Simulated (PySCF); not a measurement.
CHBClNO₂. Atoms are numbered in the order given.

```xyz
7

B      0.4794    -0.6130     0.0000
Cl    -1.0439    -1.5474     0.0000
N      0.4410     0.8037     0.0000
C      0.0127     1.9280     0.0000
O     -0.3476     3.0426     0.0000
O      1.6725    -1.2444     0.0000
H      1.5880    -2.2094     0.0000
```

Geometry: TPSSh-D3(BJ)/def2-SVP. The structure was generated by enumeration, and PubChem lists no compound with its InChIKey, so it may never have been made. Other conformers were not sampled.

Level of theory: PySCF with PBE0/def2-TZVP.

ESP charges are fitted to the potential on shells at 1.4 to 2.0 van der Waals radii. Atomic charges (e):

```tsv
atom	ESP fit	Löwdin	IAO	Mulliken	meta-Löwdin
B1	0.33	-1.18	0.42	0.24	0.36
Cl2	-0.16	0.52	-0.13	-0.16	-0.13
N3	-0.23	0.28	-0.38	-0.11	-0.30
C4	0.47	-0.27	0.57	0.29	0.52
O5	-0.31	0.20	-0.35	-0.21	-0.34
O6	-0.52	0.22	-0.53	-0.38	-0.49
H7	0.42	0.22	0.39	0.34	0.37
```

Computed Mayer and Wiberg (Löwdin basis) orders of the bonds:
```
bond    Mayer  Wiberg
------  -----  ------
B1–Cl2   1.25    2.05
B1–N3    1.18    1.50
N3–C4    2.07    2.32
C4–O5    2.13    2.84
B1–O6    1.43    2.05
O6–H7    0.86    0.93
```
